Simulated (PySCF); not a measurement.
PySCF input file for Ga(F)2(OH)(SH2) (F2GaH3OS), SMILES S.[OH][Ga]([F])[F] (of its parts, which are bonded in the computed structure), neutral, multiplicity 1, PBE/def2-TZVP. Geometry: PBE0-D3(BJ)/def2-SVP. One conformer was computed; it need not be the lowest.

```python
import numpy as np
from pyscf import gto, scf, dft, lo
from pyscf.data import radii
from pyscf.prop.polarizability import rks as pol

mol = gto.M(
    atom='''
    Ga    0.42574119    0.18330284   -0.20724009
    F     0.99699921    1.54037583    0.74349256
    F     1.19911220   -1.36616674    0.10280788
    O    -0.26408187    0.46071443   -1.82829694
    H    -0.16745899    1.37018503   -2.12882751
    S    -1.70618988   -0.60311010    0.92890920
    H    -2.23977486   -0.82350494   -0.29542850
    H    -1.14405291   -1.83290396    0.99582297
    ''',
    basis='def2-TZVP',
    charge=0,
    spin=0,
    max_memory=1600,
    verbose=4,
)
mf = dft.RKS(mol, xc='pbe').density_fit(auxbasis='def2-universal-jkfit')
mf.grids.level = 3
mf.conv_tol = 1e-10
mf.max_cycle = 100
mf.kernel()
mf.analyze()

# [left out here: the lines that compute and print the populations, bond orders and multipoles]
```

Program output:

```
[...]
MO #110 energy= 1.89800614887678   occ= 0
MO #111 energy= 1.94141454321539   occ= 0
MO #112 energy= 1.95457812338997   occ= 0
MO #113 energy= 1.99009499128345   occ= 0
MO #114 energy= 1.99885230668675   occ= 0
MO #115 energy= 2.03085443003405   occ= 0
MO #116 energy= 2.03625274327596   occ= 0
MO #117 energy= 2.06405739630835   occ= 0
MO #118 energy= 2.0893503159557    occ= 0
MO #119 energy= 2.102312901855     occ= 0
MO #120 energy= 2.12253997626546   occ= 0
MO #121 energy= 2.1486592190588    occ= 0
MO #122 energy= 2.170486813469     occ= 0
MO #123 energy= 2.24401271279738   occ= 0
MO #124 energy= 2.2730992741253    occ= 0
MO #125 energy= 2.29739733988187   occ= 0
MO #126 energy= 2.32153003418195   occ= 0
MO #127 energy= 2.3590277671764    occ= 0
MO #128 energy= 2.43191365691124   occ= 0
MO #129 energy= 2.45837966161012   occ= 0
MO #130 energy= 2.48791097570842   occ= 0
MO #131 energy= 2.4951490944163    occ= 0
MO #132 energy= 2.5200616133174    occ= 0
MO #133 energy= 2.54507966264066   occ= 0
MO #134 energy= 2.61917941251746   occ= 0
MO #135 energy= 2.65727682497971   occ= 0
MO #136 energy= 2.69864074104351   occ= 0
MO #137 energy= 2.73797021756025   occ= 0
MO #138 energy= 2.84236427048151   occ= 0
MO #139 energy= 2.92399089756785   occ= 0
MO #140 energy= 3.16745480060721   occ= 0
MO #141 energy= 3.24567976228938   occ= 0
MO #142 energy= 3.26064788734797   occ= 0
MO #143 energy= 3.29450496947202   occ= 0
MO #144 energy= 3.31880832306811   occ= 0
MO #145 energy= 3.33695154564284   occ= 0
MO #146 energy= 3.35849125604887   occ= 0
MO #147 energy= 3.65760367263503   occ= 0
MO #148 energy= 3.6969434265488    occ= 0
MO #149 energy= 3.83199903547013   occ= 0
MO #150 energy= 3.90520487985234   occ= 0
MO #151 energy= 4.11089414623456   occ= 0
MO #152 energy= 4.18407919339835   occ= 0
MO #153 energy= 5.02224653604035   occ= 0
MO #154 energy= 5.04036106185898   occ= 0
MO #155 energy= 5.09458736573735   occ= 0
MO #156 energy= 5.12012757524004   occ= 0
MO #157 energy= 5.2900920401522    occ= 0
MO #158 energy= 5.3568860369513    occ= 0
MO #159 energy= 5.40065777308171   occ= 0
MO #160 energy= 6.07035464775027   occ= 0
MO #161 energy= 6.23767138956783   occ= 0
MO #162 energy= 6.39975046473411   occ= 0
MO #163 energy= 6.4205230449186    occ= 0
MO #164 energy= 6.65746181384723   occ= 0
MO #165 energy= 6.76638799739556   occ= 0
MO #166 energy= 6.7685178811552    occ= 0
MO #167 energy= 6.77297083743147   occ= 0
MO #168 energy= 6.77394161476566   occ= 0
MO #169 energy= 6.77467554609273   occ= 0
MO #170 energy= 6.77796720338414   occ= 0
MO #171 energy= 6.78519006381996   occ= 0
MO #172 energy= 6.79028484971473   occ= 0
MO #173 energy= 6.79338322379792   occ= 0
MO #174 energy= 6.8055012559654    occ= 0
MO #175 energy= 6.80734309851171   occ= 0
MO #176 energy= 6.82625438623775   occ= 0
MO #177 energy= 6.85294587640652   occ= 0
MO #178 energy= 6.86883533081547   occ= 0
MO #179 energy= 6.90394396755204   occ= 0
MO #180 energy= 8.15368379081407   occ= 0
MO #181 energy= 8.17225113571304   occ= 0
MO #182 energy= 8.18785732667217   occ= 0
MO #183 energy= 8.20636405793119   occ= 0
MO #184 energy= 8.3714438295172    occ= 0
MO #185 energy= 8.39851995585518   occ= 0
MO #186 energy= 8.41689695359785   occ= 0
MO #187 energy= 8.52335066359311   occ= 0
MO #188 energy= 8.65227028166365   occ= 0
MO #189 energy= 8.6740694760043    occ= 0
MO #190 energy= 8.69117981353849   occ= 0
MO #191 energy= 8.70009403567923   occ= 0
MO #192 energy= 8.80202647098679   occ= 0
MO #193 energy= 18.6769845697126   occ= 0
MO #194 energy= 43.0871195041521   occ= 0
MO #195 energy= 56.3690210319582   occ= 0
MO #196 energy= 56.4168988204661   occ= 0
 ** Mulliken pop on meta-lowdin orthogonal AOs  **
 ** Mulliken pop  **
pop of  0 Ga 1s           1.99997
pop of  0 Ga 2s           1.99955
pop of  0 Ga 3s           1.99494
pop of  0 Ga 4s           0.72140
pop of  0 Ga 5s           0.01122
pop of  0 Ga 6s           0.00083
pop of  0 Ga 2px          1.99995
pop of  0 Ga 2py          1.99995
pop of  0 Ga 2pz          1.99995
pop of  0 Ga 3px          1.99981
pop of  0 Ga 3py          1.99981
pop of  0 Ga 3pz          1.99981
pop of  0 Ga 4px          0.40111
pop of  0 Ga 4py          0.35580
pop of  0 Ga 4pz          0.39757
pop of  0 Ga 5px          0.00904
pop of  0 Ga 5py          0.01529
pop of  0 Ga 5pz          0.01210
pop of  0 Ga 6px          0.00021
pop of  0 Ga 6py          0.00016
pop of  0 Ga 6pz          0.00019
pop of  0 Ga 3dxy         1.99792
pop of  0 Ga 3dyz         1.99827
pop of  0 Ga 3dz^2        1.99793
pop of  0 Ga 3dxz         1.99718
pop of  0 Ga 3dx2-y2      1.99797
pop of  0 Ga 4dxy         0.00420
pop of  0 Ga 4dyz         0.00468
pop of  0 Ga 4dz^2        0.00463
pop of  0 Ga 4dxz         0.00418
pop of  0 Ga 4dx2-y2      0.00456
pop of  0 Ga 5dxy         0.00296
pop of  0 Ga 5dyz         0.00282
pop of  0 Ga 5dz^2        0.00246
pop of  0 Ga 5dxz         0.00216
pop of  0 Ga 5dx2-y2      0.00266
pop of  0 Ga 6dxy         0.00052
pop of  0 Ga 6dyz         0.00062
pop of  0 Ga 6dz^2        0.00046
pop of  0 Ga 6dxz         0.00051
pop of  0 Ga 6dx2-y2      0.00054
pop of  0 Ga 4f-3         0.00136
pop of  0 Ga 4f-2         0.00107
pop of  0 Ga 4f-1         0.00145
pop of  0 Ga 4f+0         0.00118
pop of  0 Ga 4f+1         0.00057
pop of  0 Ga 4f+2         0.00088
pop of  0 Ga 4f+3         0.00071
pop of  1 F 1s            1.99995
pop of  1 F 2s            1.86164
pop of  1 F 3s            0.00211
pop of  1 F 4s            0.00032
pop of  1 F 5s            0.00003
pop of  1 F 2px           1.90589
pop of  1 F 2py           1.82969
pop of  1 F 2pz           1.87869
pop of  1 F 3px           0.00184
pop of  1 F 3py           0.00129
pop of  1 F 3pz           0.00164
pop of  1 F 4px           0.00009
pop of  1 F 4py           0.00024
pop of  1 F 4pz           0.00017
pop of  1 F 3dxy          0.00090
pop of  1 F 3dyz          0.00148
pop of  1 F 3dz^2         0.00059
pop of  1 F 3dxz          0.00049
pop of  1 F 3dx2-y2       0.00088
pop of  1 F 4dxy          0.00015
pop of  1 F 4dyz          0.00028
pop of  1 F 4dz^2         0.00008
pop of  1 F 4dxz          0.00008
pop of  1 F 4dx2-y2       0.00014
pop of  1 F 4f-3          0.00001
pop of  1 F 4f-2          0.00002
pop of  1 F 4f-1          0.00002
pop of  1 F 4f+0          0.00001
pop of  1 F 4f+1          0.00000
pop of  1 F 4f+2          0.00002
pop of  1 F 4f+3          0.00002
pop of  2 F 1s            1.99995
pop of  2 F 2s            1.86266
pop of  2 F 3s            0.00216
pop of  2 F 4s            0.00033
pop of  2 F 5s            0.00003
pop of  2 F 2px           1.89962
pop of  2 F 2py           1.79982
pop of  2 F 2pz           1.92568
pop of  2 F 3px           0.00205
pop of  2 F 3py           0.00141
pop of  2 F 3pz           0.00179
pop of  2 F 4px           0.00012
pop of  2 F 4py           0.00028
pop of  2 F 4pz           0.00008
pop of  2 F 3dxy          0.00136
pop of  2 F 3dyz          0.00077
pop of  2 F 3dz^2         0.00057
pop of  2 F 3dxz          0.00027
pop of  2 F 3dx2-y2       0.00121
pop of  2 F 4dxy          0.00024
pop of  2 F 4dyz          0.00011
pop of  2 F 4dz^2         0.00011
pop of  2 F 4dxz          0.00004
pop of  2 F 4dx2-y2       0.00020
pop of  2 F 4f-3          0.00002
pop of  2 F 4f-2          0.00001
pop of  2 F 4f-1          0.00002
pop of  2 F 4f+0          0.00001
pop of  2 F 4f+1          0.00001
pop of  2 F 4f+2          0.00001
pop of  2 F 4f+3          0.00003
pop of  3 O 1s            1.99993
pop of  3 O 2s            1.66628
pop of  3 O 3s            0.00327
pop of  3 O 4s            0.00066
pop of  3 O 5s            0.00007
pop of  3 O 2px           1.83994
pop of  3 O 2py           1.52123
pop of  3 O 2pz           1.65703
pop of  3 O 3px           0.00548
pop of  3 O 3py           0.00271
pop of  3 O 3pz           0.00481
pop of  3 O 4px           0.00019
pop of  3 O 4py           0.00023
pop of  3 O 4pz           0.00038
pop of  3 O 3dxy          0.00140
pop of  3 O 3dyz          0.00144
pop of  3 O 3dz^2         0.00187
pop of  3 O 3dxz          0.00144
pop of  3 O 3dx2-y2       0.00307
pop of  3 O 4dxy          0.00010
pop of  3 O 4dyz          0.00010
pop of  3 O 4dz^2         0.00020
pop of  3 O 4dxz          0.00022
pop of  3 O 4dx2-y2       0.00017
pop of  3 O 4f-3          0.00022
pop of  3 O 4f-2          0.00005
pop of  3 O 4f-1          0.00010
pop of  3 O 4f+0          0.00012
pop of  3 O 4f+1          0.00006
pop of  3 O 4f+2          0.00020
pop of  3 O 4f+3          0.00008
pop of  4 H 1s            0.64055
pop of  4 H 2s            0.00629
pop of  4 H 3s            0.00578
pop of  4 H 2px           0.00183
pop of  4 H 2py           0.00089
pop of  4 H 2pz           0.00138
pop of  5 S 1s            1.99999
pop of  5 S 2s            1.99961
pop of  5 S 3s            1.67956
pop of  5 S 4s            0.00156
pop of  5 S 5s            0.00021
pop of  5 S 2px           1.99985
pop of  5 S 2py           1.99983
pop of  5 S 2pz           1.99983
pop of  5 S 3px           1.55079
pop of  5 S 3py           1.32918
pop of  5 S 3pz           1.37797
pop of  5 S 4px           0.00554
pop of  5 S 4py           0.00823
pop of  5 S 4pz           0.00688
pop of  5 S 5px           0.00041
pop of  5 S 5py           0.00025
pop of  5 S 5pz           0.00039
pop of  5 S 6px           0.00016
pop of  5 S 6py           0.00024
pop of  5 S 6pz           0.00018
pop of  5 S 3dxy          0.00546
pop of  5 S 3dyz          0.00360
pop of  5 S 3dz^2         0.00956
pop of  5 S 3dxz          0.00580
pop of  5 S 3dx2-y2       0.00565
pop of  5 S 4dxy          0.00026
pop of  5 S 4dyz          0.00021
pop of  5 S 4dz^2         0.00040
pop of  5 S 4dxz          0.00056
pop of  5 S 4dx2-y2       0.00046
pop of  5 S 4f-3          0.00010
pop of  5 S 4f-2          0.00011
pop of  5 S 4f-1          0.00006
pop of  5 S 4f+0          0.00010
pop of  5 S 4f+1          0.00051
pop of  5 S 4f+2          0.00009
pop of  5 S 4f+3          0.00030
pop of  6 H 1s            0.83294
pop of  6 H 2s            0.00876
pop of  6 H 3s            0.00193
pop of  6 H 2px           0.00111
pop of  6 H 2py           0.00044
pop of  6 H 2pz           0.00373
pop of  7 H 1s            0.82804
pop of  7 H 2s            0.00914
pop of  7 H 3s            0.00204
pop of  7 H 2px           0.00142
pop of  7 H 2py           0.00352
pop of  7 H 2pz           0.00040
 [note: PySCF takes these on meta-Lowdin orbitals]
 ** Mulliken atomic charges  **
charge of    0Ga =      1.04688
charge of    1F =     -0.48877
charge of    2F =     -0.50098
charge of    3O =     -0.71306
charge of    4H =      0.34327
charge of    5S =      0.00613
charge of    6H =      0.15109
charge of    7H =      0.15544
Dipole moment(X, Y, Z, Debye): -3.78583, -0.63516,  0.02941
Mulliken charges [ 0.6689 -0.3485 -0.3612 -0.5189  0.3103 -0.1964  0.2206  0.2251] spin [0. 0. 0. 0. 0. 0. 0. 0.]
lowdin charges [-0.2816 -0.1018 -0.113  -0.1917  0.1702  0.336   0.0896  0.0924] spin [0. 0. 0. 0. 0. 0. 0. 0.]
meta_lowdin charges [ 1.0469 -0.4888 -0.501  -0.7131  0.3433  0.0061  0.1511  0.1554] spin [0. 0. 0. 0. 0. 0. 0. 0.]
IAO charges [ 1.1434 -0.5182 -0.5325 -0.7637  0.3618  0.0065  0.149   0.1537] spin [0. 0. 0. 0. 0. 0. 0. 0.]
bond order Ga1-F2: Mayer 1.023, Wiberg (Lowdin) 1.539
bond order Ga1-F3: Mayer 0.991, Wiberg (Lowdin) 1.498
bond order Ga1-O4: Mayer 1.135, Wiberg (Lowdin) 1.544
bond order Ga1-H5: Mayer 0.020, Wiberg (Lowdin) 0.101
bond order O4-H5: Mayer 0.891, Wiberg (Lowdin) 1.041
bond order Ga1-S6: Mayer 0.417, Wiberg (Lowdin) 0.807
bond order S6-H7: Mayer 0.936, Wiberg (Lowdin) 1.013
bond order S6-H8: Mayer 0.933, Wiberg (Lowdin) 1.010
dipole / D [-3.7858 -0.6352  0.0294] traceless quadrupole (Buckingham) / D A [[ 2.2383  4.5117 -3.5553]
 [ 4.5117 -0.3868 -8.6567]
 [-3.5553 -8.6567 -1.8515]]
ESP charges [ 0.9694 -0.4332 -0.4247 -0.7535  0.3901 -0.1264  0.1847  0.1936]
Isotropic polarizability 50.2776404628
Polarizability anisotropy 4.34964197806
 [note: PySCF takes this from the diagonal elements only; the off-diagonal ones (xy 3.94, xz -2.58, yz -3.57 bohr^3) are not small in this frame, so the true, rotation-invariant anisotropy is much larger]
```

The calculation finished and met its thresholds.
